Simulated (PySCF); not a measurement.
## CH8Ge2O

The system: CH8Ge2O, a small molecule; neutral, singlet. The structure, one conformer, was relaxed in the gas phase by PBE0-D3(BJ)/def2-SVP. No frequency run checks that it is a minimum.

SMILES: [GeH3][CH2][O][GeH3]

```tsv
atom	x (Å)	y (Å)	z (Å)
C1	-0.596	-0.833	-0.174
Ge2	1.229	-1.477	0.234
O3	-0.945	0.265	0.632
Ge4	-0.748	1.938	0.040
H5	-1.304	-1.655	0.027
H6	-0.675	-0.617	-1.258
H7	1.601	-2.661	-0.684
H8	1.300	-1.928	1.703
H9	2.239	-0.335	0.014
H10	-1.402	2.806	1.120
H11	-1.466	2.051	-1.321
H12	0.750	2.266	-0.126
```

Shieldings: GIAO PBE0/pcSseg-2. Shifts are against computed references at the same level: C TMS (σ 184.1 ppm), H TMS (σ 31.24 ppm). Core levels by delta-SCF with SCAN, pcX-2 on the ionised atom and pcseg-1 elsewhere, spin-free X2C; from the vacuum level, for chosen atoms.

**Question.** Give the shieldings and core levels atom by atom.

**Answer.** 
```csv
atoms,bonded to,σ (ppm),δ (ppm),core level (eV)
C1,1 Ge + 1 O + 2 H,123.0,61.1,1s 291.70
Ge2,1 C + 3 H,1580.9,-,-
O3,1 C + 1 Ge,341.4,-,1s 537.54
Ge4,1 O + 3 H,1407.9,-,-
H5,1 C,26.97,4.28,-
H6,1 C,27.43,3.81,-
H7 H8 H9,1 Ge,27.40,3.84,-
H10 H11 H12,1 Ge,26.23,5.02,-
```

Values are those of this one static structure, with the three H of a rotating XH3 group averaged; atoms that internal rotation interchanges would show their mean in an NMR spectrum.

**Question.** By CAM-B3LYP/def2-SVPD (TDDFT singlets, Tamm-Dancoff triplets, ionisation by delta-SCF), where does absorption start, and what does vertical ionisation take?

**Answer.** The lowest singlet lies at 6.07 eV (f 0.001), the strongest of the first 6 at 7.43 eV (f 0.185), the lowest triplet at 5.72 eV; vertical ionisation takes 9.27 eV.

Shieldings and excitations lack spin-orbit coupling, which matters at and next to atoms heavier than Zn.

The 3 runs behind this took 3.4 min in all, one thread each of Arm Neoverse V1 on a shared host, launched as `OMP_NUM_THREADS=1 python cluster_run.py task.json out`.
